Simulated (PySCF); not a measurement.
Here is a job for PySCF.
```python
from pyscf import gto, scf, dft, solvent

mol = gto.Mole()
mol.atom = '''
    C    -0.000000   -0.000000   -0.596862
    C     0.000000    0.000000    0.596862
    H     0.000000    0.000000    1.646575
    H    -0.000000   -0.000000   -1.646575
'''
mol.basis = 'def2-svp'
mol.charge = 0
mol.spin = 0
mol.verbose = 4
mol.build()

mf = dft.RKS(mol)
mf.xc = 'pbe0'
mf = mf.PCM()
mf.with_solvent.method = 'IEF-PCM'
mf.with_solvent.eps = 7.4257
mf.kernel()
```

### Question
What does this run give for the HOMO energy, Mulliken (on the basis functions themselves) charges in atom order, nuclear repulsion energy, number of basis functions, HOMO-LUMO gap?

### Answer

```json
{
 "HOMO energy": "-8.44 eV",
 "Mulliken (on the basis functions themselves) charges in atom order": "C1 -0.06, C2 -0.06, H3 0.06, H4 0.06",
 "nuclear_repulsion_energy": "24.9994 Eh",
 "number_of_basis_functions": "38",
 "HOMO-LUMO gap": "9.71 eV"
}
```
